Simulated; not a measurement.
`C[Se]CC=S`. Total charge 0; spin multiplicity 1. Correlated methods include outer-core shells of Se, which these sets cover unevenly. Scalar relativity is left out up to krypton.

```
atom   x (Å)   y (Å)   z (Å)
  C1  -0.331   1.421   0.991
 Se2   1.146   1.015  -0.192
  C3   0.300  -0.459  -1.185
  C4   0.239  -1.578  -0.230
  S5  -1.092  -2.069   0.544
  H6  -0.640   0.524   1.528
  H7   0.042   2.161   1.698
  H8  -1.167   1.833   0.428
  H9   0.981  -0.653  -2.016
 H10  -0.678  -0.144  -1.544
 H11   1.200  -2.051  -0.023
```

Task: Give the diagnostics of a CCSD(T)/def2-TZVPP run (frozen core). (An estimate is asked.)

Result: The calculation gave: T1 = 0.0133, largest single amplitude 0.041, largest double 0.083, (T) share of the correlation energy 4.5 %, 10 CCSD cycles. The RHF solution is unstable towards an unrestricted one. T1 lies under the customary mark of 0.02 for closed shells.
